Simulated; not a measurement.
Reactions of B2H4, SMILES `BB`.

Computed with an electronic-structure code on PBE0-D4/def2-TZVP structures; ΔE is electronic, products minus reactants. CCSD(T)/CBS adds triple-zeta CCSD(T) − MP2 to the extrapolated MP2 energy (def2 sets, frozen cores). This one scheme is used for every species. Functionals use def2-TZVPP. For Se outer-core shells are correlated without core-valence functions, which leaves a few kJ/mol of doubt a bond. Scalar relativity is left out up to krypton. Each species was taken in one conformer, which may not be the lowest. Close contacts that the SMILES don't draw, and that count in the energies: H···Al 1.99 Å in `B[NH][AlH][Cl]`.

| reaction | CCSD(T)/CBS(def2) (kcal/mol) |
| --- | --- |
| `BB` + `CC(N)=O` → `BNC(C)=O` + BH₃ | -28.4 |
| `BB` + `[NH2][AlH][Cl]` → `B[NH][AlH][Cl]` + BH₃ | ? |
| `BB` + `BNCC` → `BN(B)CC` + BH₃ | ? |
| `BB` + `C[SiH2]O` → `BO[SiH2]C` + BH₃ | -33.8 |
| `BB` + `[AlH2][SH]` → `B[S][AlH2]` + BH₃ | -19.7 |
| `BB` + `B1COCO1` → `BC1BOCO1` + BH₃ | -4.5 |
| `BB` + `C[SeH]` → `B[Se]C` + BH₃ | -24.6 |
| `BB` + `NC(F)S` → `BNC(F)S` + BH₃ | ? |
| `BB` + `O1[SiH2]P1` → `B[SiH]1OP1` + BH₃ | 0.7 |
| `BB` + `N[SiH2]F` → `BN[SiH2]F` + BH₃ | -31.5 |

Q: Fill in the missing values. (Best estimate.)

A: The calculation gave: `BB` + `[NH2][AlH][Cl]` → `B[NH][AlH][Cl]` + BH₃: -29.1 kcal/mol; `BB` + `BNCC` → `BN(B)CC` + BH₃: -24.1 kcal/mol; `BB` + `NC(F)S` → `BNC(F)S` + BH₃: -33.2 kcal/mol.

Largest T1 diagnostic: 0.021, for `B[SiH]1OP1`.

Wall times of runs on species here (4 to 14 atoms): PBE0-D4/def2-TZVPP single point (22 runs), 0.45 to 4 s each; PBE0-D4/def2-TZVP vibrational analysis (19 runs), 3.5 s to 3.3 min each. They ran on 2 to 4 threads of various AMD EPYC, Arm Neoverse and Intel Xeon processors (where recorded). Some hosts were shared, so the times are rough. The program was a development build.
